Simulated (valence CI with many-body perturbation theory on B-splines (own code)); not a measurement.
E1 transitions of Cf LXVI

Level of theory: configuration interaction combined with many-body perturbation theory (CI+MBPT): five valence electrons over a frozen Dirac-Fock core [Ar] 3d10, a basis of 9 s, 9 p, 8 d, 6 f, 3 g, 1 h functions for each j, with the one-electron correlation potential Σ1, the two-electron term Σ2, the three-electron term Σ3, Breit, model QED; selected CI, second order for the rest (own B-spline code, finite nucleus).

No measured spectrum was set against this ion. As an estimate, large intervals hold to a few tenths of a per cent, small ones and those within an open d or f shell to about a per cent. Among the levels kept, up to 520 cm⁻¹ of a level comes from second order outside the variational space, and about a tenth of that is noise between levels of different J, which matters for small intervals.

Lines 101 to 150 of 216 in falling wavelength, among levels below 8470.2 × 10³ cm⁻¹, chosen from the strongest by gf and those to the six lowest levels. Wavelengths and rates use the calculated energies. Electric multipoles are in the length gauge, E1 and E2 with the static RPA response of the core. Weak lines are less certain than strong ones. Lines between different terms over intervals too small for the method are left out, as are lines whose strength nearly cancels. Where a level lies close to another of its J and parity, the split of strength between their lines is uncertain. The highest levels of a list are the least certain.

Levels are named by their leading jj configuration (3d3/2^4 stands for four electrons in 3d with j = 3/2), which in mixed levels can hold well under half, so a name can repeat and another be missing. Letters in brackets count levels of one name in rising energy.

```csv
λ vac (Å),Upper,Lower,A (s⁻¹),S (a.u.)
37.17,(4s^2 4p1/2 4p3/2 4f5/2) J=5/2 [b],(4s^2 4p1/2 4p3/2 4d3/2) J=3/2 [b],1.30e+11,1.98e-02
37.13,(4s^2 4p1/2 4p3/2 4f5/2) J=7/2 [a],(4s^2 4p1/2 4p3/2 4d3/2) J=5/2 [b],6.12e+10,1.24e-02
37.11,(4s^2 4p1/2 4p3/2 4f5/2) J=5/2 [a],(4s^2 4p1/2 4p3/2 4d3/2) J=5/2 [b],1.04e+11,1.58e-02
37.11,(4s^2 4p1/2 4p3/2 4d5/2) J=5/2 [a],(4s^2 4p1/2 4p3/2^2) J=5/2,4.73e+11,7.16e-02
37.05,(4s^2 4p1/2 4d3/2 4d5/2) J=9/2,(4s^2 4p1/2 4p3/2 4d3/2) J=7/2,2.68e+11,6.73e-02
36.78,(4s^2 4p1/2 4p3/2 4f5/2) J=5/2 [b],(4s^2 4p1/2 4p3/2 4d3/2) J=5/2 [b],1.70e+11,2.51e-02
36.58,(4s^2 4p1/2 4p3/2 4d5/2) J=3/2 [a],(4s^2 4p1/2 4p3/2^2) J=3/2,6.42e+11,6.20e-02
36.56,(4s^2 4p1/2 4d3/2 4d5/2) J=7/2,(4s^2 4p1/2 4p3/2 4d3/2) J=5/2 [a],3.49e+11,6.73e-02
36.51,(4s 4p1/2^2 4p3/2 4d5/2) J=5/2 [a],(4s 4p1/2^2 4p3/2^2) J=5/2,6.90e+11,9.94e-02
36.50,(4s 4p1/2^2 4p3/2 4d5/2) J=1/2,(4s 4p1/2^2 4p3/2^2) J=3/2,9.34e+10,4.48e-03
36.44,(4s^2 4p1/2 4d3/2 4d5/2) J=5/2,(4s^2 4p1/2 4p3/2 4d3/2) J=3/2 [a],2.90e+11,4.15e-02
36.32,(4s^2 4p1/2 4d3/2 4d5/2) J=3/2 [b],(4s^2 4p1/2 4p3/2 4d3/2) J=1/2 [b],2.77e+11,2.62e-02
36.31,(4s 4p1/2^2 4p3/2 4d5/2) J=1/2,(4s 4p1/2^2 4p3/2^2) J=1/2,1.09e+12,5.14e-02
36.29,(4s^2 4p1/2 4d3/2 4d5/2) J=5/2,(4s^2 4p1/2 4p3/2 4d3/2) J=5/2 [a],5.13e+11,7.25e-02
36.28,(4s^2 4p1/2^2 4d5/2) J=5/2,(4s^2 4p1/2^2 4p3/2) J=3/2,9.78e+11,1.38e-01
36.27,(4s^2 4p1/2 4p3/2 4d5/2) J=5/2 [a],(4s^2 4p1/2 4p3/2^2) J=3/2,1.91e+11,2.70e-02
36.21,(4s^2 4p1/2 4d3/2 4d5/2) J=3/2 [b],(4s^2 4p1/2 4p3/2 4d3/2) J=3/2 [b],4.71e+11,4.42e-02
36.13,(4s 4p1/2^2 4p3/2 4d5/2) J=3/2 [b],(4s 4p1/2^2 4p3/2^2) J=3/2,1.33e+11,1.24e-02
36.04,(4s^2 4p1/2 4p3/2 4d5/2) J=3/2 [b],(4s^2 4p1/2 4p3/2^2) J=1/2,1.02e+12,9.42e-02
35.96,(4s^2 4p1/2 4d3/2 4d5/2) J=3/2 [a],(4s^2 4p1/2 4p3/2 4d3/2) J=1/2 [a],2.88e+11,2.65e-02
35.96,(4s^2 4p1/2 4d3/2 4d5/2) J=3/2 [a],(4s^2 4p1/2 4p3/2 4d3/2) J=3/2 [a],6.98e+11,6.41e-02
35.93,(4s 4p1/2^2 4p3/2 4d5/2) J=3/2 [b],(4s 4p1/2^2 4p3/2^2) J=1/2,8.38e+11,7.68e-02
35.84,(4s^2 4p1/2 4p3/2 4d5/2) J=1/2,(4s^2 4p1/2 4p3/2^2) J=1/2,1.33e+12,6.05e-02
35.81,(4s^2 4p1/2 4d3/2 4d5/2) J=3/2 [a],(4s^2 4p1/2 4p3/2 4d3/2) J=5/2 [a],1.43e+11,1.29e-02
35.75,(4s 4p1/2^2 4p3/2 4d5/2) J=5/2 [b],(4s 4p1/2^2 4p3/2^2) J=3/2,1.69e+12,2.29e-01
35.75,(4s 4p1/2^2 4p3/2 4d5/2) J=7/2 [a],(4s 4p1/2^2 4p3/2^2) J=5/2,1.03e+12,1.86e-01
35.73,(4s^2 4p1/2 4d3/2 4d5/2) J=1/2,(4s^2 4p1/2 4p3/2 4d3/2) J=1/2 [a],1.00e+12,4.50e-02
35.73,(4s^2 4p1/2 4d3/2 4d5/2) J=1/2,(4s^2 4p1/2 4p3/2 4d3/2) J=3/2 [a],2.80e+11,1.26e-02
35.61,(4s^2 4p1/2 4p3/2 4d5/2) J=5/2 [b],(4s^2 4p1/2 4p3/2^2) J=5/2,3.56e+11,4.76e-02
35.59,(4s 4p1/2^2 4p3/2 4d5/2) J=3/2 [a],(4s 4p1/2^2 4p3/2^2) J=5/2,1.48e+11,1.32e-02
35.37,(4s^2 4p1/2 4p3/2 4d5/2) J=7/2 [b],(4s^2 4p1/2 4p3/2^2) J=5/2,1.82e+12,3.17e-01
34.99,(4s^2 4p1/2 4p3/2 4d5/2) J=3/2 [b],(4s^2 4p1/2 4p3/2^2) J=5/2,1.59e+11,1.35e-02
34.84,(4s^2 4p1/2 4p3/2 4d5/2) J=5/2 [b],(4s^2 4p1/2 4p3/2^2) J=3/2,1.95e+12,2.44e-01
34.76,(4s 4p1/2^2 4p3/2 4d5/2) J=7/2 [b],(4s 4p1/2^2 4p3/2^2) J=5/2,6.88e+11,1.14e-01
34.71,(4s^2 4p1/2 4p3/2 4f5/2) J=7/2 [b],(4s^2 4p1/2 4p3/2 4d3/2) J=7/2,4.78e+10,7.89e-03
34.24,(4s^2 4p1/2 4p3/2 4d5/2) J=3/2 [b],(4s^2 4p1/2 4p3/2^2) J=3/2,2.72e+08,2.15e-05
34.15,(4s^2 4p1/2^2 4f5/2) J=5/2,(4s^2 4p1/2^2 4d3/2) J=3/2,7.92e+11,9.34e-02
34.14,(4s^2 4p1/2 4p3/2 4f5/2) J=5/2 [a],(4s^2 4p1/2 4p3/2 4d3/2) J=3/2 [a],7.92e+11,9.33e-02
34.05,(4s^2 4p1/2 4p3/2 4d5/2) J=1/2,(4s^2 4p1/2 4p3/2^2) J=3/2,1.52e+11,5.92e-03
34.02,(4s^2 4p1/2 4p3/2 4f5/2) J=7/2 [a],(4s^2 4p1/2 4p3/2 4d3/2) J=5/2 [a],6.05e+11,9.41e-02
33.92,(4s^2 4p1/2 4p3/2 4f5/2) J=7/2 [b],(4s^2 4p1/2 4p3/2 4d3/2) J=5/2 [a],5.88e+11,9.06e-02
33.87,(4s^2 4p1/2 4p3/2 4f5/2) J=3/2,(4s^2 4p1/2 4p3/2 4d3/2) J=1/2 [a],7.26e+11,5.57e-02
33.86,(4s^2 4p1/2 4p3/2 4f5/2) J=3/2,(4s^2 4p1/2 4p3/2 4d3/2) J=3/2 [a],9.39e+10,7.20e-03
33.86,(4s^2 4p1/2 4p3/2 4f5/2) J=5/2 [b],(4s^2 4p1/2 4p3/2 4d3/2) J=3/2 [a],2.26e+11,2.60e-02
33.73,(4s^2 4p1/2 4p3/2 4f5/2) J=5/2 [b],(4s^2 4p1/2 4p3/2 4d3/2) J=5/2 [a],1.06e+11,1.21e-02
33.69,(4s 4p1/2^2 4p3/2 4d5/2) J=3/2 [b],(4s 4p1/2^2 4p3/2^2) J=5/2,5.10e+10,3.85e-03
33.44,(4s^2 4p1/2 4p3/2 4f5/2) J=9/2,(4s^2 4p1/2 4p3/2 4d3/2) J=7/2,1.69e+12,3.12e-01
33.36,(4s 4p1/2^2 4p3/2 4d5/2) J=5/2 [b],(4s 4p1/2^2 4p3/2^2) J=5/2,7.59e+10,8.34e-03
33.06,(4s^2 4p1/2 4d3/2 4d5/2) J=3/2 [b],(4s^2 4p1/2 4p3/2 4d3/2) J=3/2 [a],4.04e+10,2.88e-03
30.04,(4s^2 4p1/2 4p3/2 4f5/2) J=5/2 [a],(4s 4p1/2^2 4p3/2^2) J=3/2,5.27e+10,4.23e-03
```

Time and hardware: the run behind this took 3.5 min (wall time) on one thread of Arm Neoverse V2. The host was shared with other jobs.
